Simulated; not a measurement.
`BC#CC` + `[CH3][GeH2][Cl]` → `B[CH2][GeH2][Cl]` + `C#CC`  (formal exchange of groups at a B–C bond)

Computed with an electronic-structure code on PBE0-D4/def2-TZVP structures; ΔE is electronic, products minus reactants. CCSD(T)/CBS adds triple-zeta CCSD(T) − MP2 to the extrapolated MP2 energy (def2 sets, frozen cores). This one scheme is used for every species. Functionals use def2-TZVPP. For Ge outer-core shells are correlated without core-valence functions, which leaves a few kJ/mol of doubt a bond. Scalar relativity is left out up to krypton. Each species was taken in one conformer, which may not be the lowest.

| level | ΔE (kcal/mol) |
| --- | --- |
| r2SCAN | 12.7 |
| RPA@PBE/def2-TZVPP | 9.9 |

Problem. What does CCSD(T)/CBS give? (Estimate.)

Solution. The program gave: +9.7 kcal/mol. The listed levels differ from it by 3.0, 0.2 kcal/mol.

Largest T1 diagnostic among the species: 0.013.

Leaving LDA and LC-ωPBE aside and taking each functional with its dispersion term where it has one, the values, not all of them listed here, spread over 3.2 kcal/mol, from ωB97M-V to B97M-V. LDA lies −0.9 kcal/mol from PBE without D4. At CCSD(T), def2-SVP lies +0.8 kcal/mol from the extrapolated value and def2-TZVPP +0.2 kcal/mol.

CCSD(T)/CBS has its own doubt, a few kJ/mol and more with outer-core shells, so smaller differences from it don't rank the levels.

Wall-clock times of runs on species here (7 to 10 atoms): LC-wPBE/def2-TZVPP single point (3 runs), 0.75 to 6 s each; PBE0-D4/def2-TZVP vibrational analysis (4 runs), 21 s to 11 min each. They ran on 2 to 4 threads of AMD EPYC 9R45 or Arm Neoverse V1 (where recorded). Some hosts were shared with other jobs. The program was a development build.
